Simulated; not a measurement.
`CN[SiH](N)N` and `N[SiH](N)O[SiH3]` differ in one atom or group.

PBE0-D4/def2-TZVP geometries, multiplicity 1. Each molecule was computed in one conformer, which needn't be the lowest.

```tsv
property	`CN[SiH](N)N`
HOMO–LUMO gap (PBE/def2-TZVPP) / eV	5.44
HOMO energy (PBE/def2-TZVPP) / eV	-5.15
size of the dipole moment (B3LYP/def2-TZVPP) / D	1.36
HOMO energy (ωB97M-V/def2-TZVPP) / eV	-8.87
LUMO energy (PBE0/def2-TZVPP) / eV	1.10
HOMO energy (PBE0/def2-TZVPP) / eV	-6.52
```

Q: Give the same properties after the change, and the shifts. (Estimate.)

A: The calculation gave: 
| property | `N[SiH](N)O[SiH3]` | shift |
| --- | --- | --- |
| HOMO–LUMO gap (PBE/def2-TZVPP) / eV | 5.66 | 0.22 |
| HOMO energy (PBE/def2-TZVPP) / eV | -6.10 | -0.95 |
| size of the dipole moment (B3LYP/def2-TZVPP) / D | 1.36 | 0.00 |
| HOMO energy (ωB97M-V/def2-TZVPP) / eV | -9.95 | -1.08 |
| LUMO energy (PBE0/def2-TZVPP) / eV | 0.40 | -0.70 |
| HOMO energy (PBE0/def2-TZVPP) / eV | -7.55 | -1.03 |

With PBE0 the HOMO falls by 1.03 eV and the LUMO falls by 0.70 eV, so the gap widens by about 0.33 eV. PBE moves the HOMO by -0.95 eV and ωB97M-V by -1.08 eV. Dipoles are sizes alone; their direction can turn.

B3LYP here is the variant with VWN-RPA as its local correlation; programs differ in this.

Positive LUMOs are unbound, so they and the gaps depend on the basis.

Wall times of runs on species here (13 to 14 atoms): PBE0-D4/def2-TZVPP single point (2 runs), 1.8 to 3.5 s each on 2 to 4 threads, plus one NVIDIA H100 GPU for one of the runs; PBE0-D4/def2-TZVP relaxation (2 runs), 30 to 34 s each on 2 to 4 threads, plus one NVIDIA H100 GPU for one of the runs. They ran on AMD EPYC 7R13 or Arm Neoverse V1. The hosts and some GPUs were shared, and the program was a development build.
